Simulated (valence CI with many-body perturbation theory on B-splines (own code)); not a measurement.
Ds37+ in three bases

Computed by valence CI with perturbative core correlation (CI+MBPT): five valence electrons over a frozen Dirac-Fock core [Xe] 4f14, radial functions for each j: 7 s, 7 p, 8 d, 6 f, 4 g, 1 h, with the one-electron correlation potential Σ1 (screened to all orders), the two-electron term Σ2, the three-electron term Σ3, Breit, model QED; selected single and double excitations, second order for the rest, scaled by the run's own slope (own B-spline code, finite nucleus).

No measured spectrum was set against this ion. As an estimate, large intervals hold to a few tenths of a per cent, small ones and those within an open d or f shell to about a per cent. Among the levels kept, up to 280 cm⁻¹ of a level comes from second order outside the variational space, and about a tenth of that is noise between levels of different J, which matters for small intervals. Only levels of the ground parity were solved; by the run's estimate the other parity begins above the list, which can be wrong where configurations are misplaced.

The reference run has the lowest level (5d3/2^4 5d5/2) J=5/2 and an ionisation energy of 1291.63 eV. Its largest variational space holds 20000 state functions.

Levels are named by their leading jj configuration (3d3/2^4 stands for four electrons in 3d with j = 3/2), which in mixed levels can hold well under half, so a name can repeat and another be missing. Letters in brackets count levels of one name in rising energy.

Changed runs:
A. basis 6 s, 6 p, 5 d, 5 f, 1 g
B. basis 5 s, 5 p, 4 d, 4 f

Excitation energies of the reference run in cm⁻¹, and shifts in cm⁻¹:

| Level | Reference | A | B |
| --- | --- | --- | --- |
| (5d3/2^3 5d5/2^2) J=5/2 [a] | 248761 | -301 | -790 |
| (5d3/2^3 5d5/2^2) J=7/2 [a] | 277678 | -210 | +195 |
| (5d3/2^3 5d5/2^2) J=3/2 [a] | 281666 | -138 | +158 |
| (5d3/2^3 5d5/2^2) J=11/2 | 285132 | -103 | +247 |
| (5d3/2^3 5d5/2^2) J=9/2 | 296282 | -158 | +725 |
| (5d3/2^3 5d5/2^2) J=5/2 [b] | 304951 | -72 | +1173 |
| (5d3/2^3 5d5/2^2) J=1/2 | 315034 | +2.1 | +1372 |
| (5d3/2^3 5d5/2^2) J=7/2 [b] | 315180 | -70 | +1286 |
| (5d3/2^3 5d5/2^2) J=3/2 [b] | 360281 | +121 | +2004 |
| (5d3/2^2 5d5/2^3) J=5/2 [a] | 523303 | -379 | -818 |
| (5d3/2^2 5d5/2^3) J=7/2 [a] | 546503 | -363 | -1.8 |
| (5d3/2^2 5d5/2^3) J=11/2 | 551342 | -249 | +23 |
| Ionisation energy (eV) | 1291.63 | -0.08 | -0.25 |

Timing: 3 timed runs behind this took 52 s to 2.6 min of wall time each, on one thread of Intel Xeon Platinum 8559C (Emerald Rapids). The hosts were shared with other jobs, which can slow a run.
